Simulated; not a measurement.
Polarisabilities and homonuclear dispersion coefficients (atomic units). Code: a radial shooting solver on a logarithmic mesh with Libxc functionals. Model: scalar-relativistic Kohn-Sham, LDA (Slater exchange, Perdew-Wang correlation), spin-polarised, spherical densities, finite nucleus; Fermi nuclear charge, rms radius of each element as measured or else 0.836 A^(1/3) + 0.57 fm. Response by self-consistent Sternheimer equations with the Hartree and adiabatic LDA kernel, the relativistic mass of each level held fixed and spin-orbit coupling left out. "Uncoupled" leaves out the induced potential. Quadrupole and octupole values are given only where no p, d or f shell is open.

| species | configuration | alpha1 (bohr^3) | alpha1, uncoupled | alpha2 (bohr^5) | alpha3 (bohr^7) | C6 | C8 | recommended alpha1 |
|---|---|---|---|---|---|---|---|---|
| Zn | [Ar] 3d10 4s2 | 36.16 | 64.09 | 294.5 | 4495 | 257.5 | 11710 | 38.67 +/- 0.3 |
| Ga+ | [Ar] 3d10 4s2 | 16.70 | 29.58 | 73.39 | 602.4 | 83.53 | 2172 | - |
| Ge2+ | [Ar] 3d10 4s2 | 9.853 | 17.14 | 28.85 | 158.2 | 37.93 | 680.4 | - |
| As3+ | [Ar] 3d10 4s2 | 6.522 | 11.14 | 14.04 | 56.65 | 20.29 | 274.2 | - |
| Se4+ | [Ar] 3d10 4s2 | 4.624 | 7.762 | 7.753 | 24.33 | 12.00 | 128.6 | - |
| Br5+ | [Ar] 3d10 4s2 | 3.434 | 5.678 | 4.655 | 11.78 | 7.592 | 66.72 | - |
| Kr6+ | [Ar] 3d10 4s2 | 2.637 | 4.301 | 2.969 | 6.224 | 5.050 | 37.28 | - |
| Rb7+ | [Ar] 3d10 4s2 | 2.077 | 3.348 | 1.982 | 3.509 | 3.490 | 22.04 | - |
| Sr8+ | [Ar] 3d10 4s2 | 1.670 | 2.662 | 1.371 | 2.082 | 2.487 | 13.63 | - |

Recommended values: Schwerdtfeger and Nagle, table of static dipole polarisabilities (2023 update), measured or computed.

Run times: 9 timed runs behind this took 0.8 to 4.4 s of wall time each (median 0.85 s), on one thread (processor not recorded).
